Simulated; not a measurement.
Problem. Species: Bk31+. Configuration: [Kr] 4d10 4f14 5s2 5p4. Method: scalar-relativistic Kohn-Sham, LB94 model potential, spin-polarised, spherical densities, finite nucleus; open shells are filled with parallel spins first (spin-orbit coupling, left out, can overturn this in heavy ions); Fermi nuclear charge, rms radius 5.82 fm (estimated from 0.836 A^(1/3) + 0.57 fm); computed with a radial shooting solver on a logarithmic mesh with Libxc functionals. Some entries of the table are withheld. Estimate them.

orbital,occ.,eigenvalue (eV),<r> (bohr)
1s up,1,-133395.8,0.01258
1s down,1,-133395.7,0.01258
2s up,1,-26240.30,0.05275
2s down,1,-26239.81,0.05275
2p up,3,-21559.37,0.04989
2p down,3,-21558.71,0.04989
3s up,1,-7419.450,0.1361
3s down,1,-7418.912,0.1361
3p up,3,-6135.215,0.1415
3p down,3,-6134.706,0.1415
3d up,5,-5110.543,0.1289
3d down,5,-5110.128,0.1289
4s up,1,-2594.153,0.2920
4s down,1,-2593.638,0.2921
4p up,3,-2173.022,0.3158
4p down,3,-2172.771,0.3160
4d up,5,(1),0.3247
4d down,5,(2),0.3249
4f up,7,-1380.229,0.3120
4f down,7,-1380.155,0.3122
5s up,1,-1213.287,0.5627
5s down,1,-1213.215,0.5614
5p up,3,-1060.234,(3)
5p down,1,-1059.277,(4)

Solution. 
(1) 4d up eigenvalue (eV): -1781.110
(2) 4d down eigenvalue (eV): -1781.058
(3) 5p up <r> (bohr): 0.6141
(4) 5p down <r> (bohr): 0.6126

The calculation behind this needed 0.32 s (wall time) on one thread (processor not recorded).
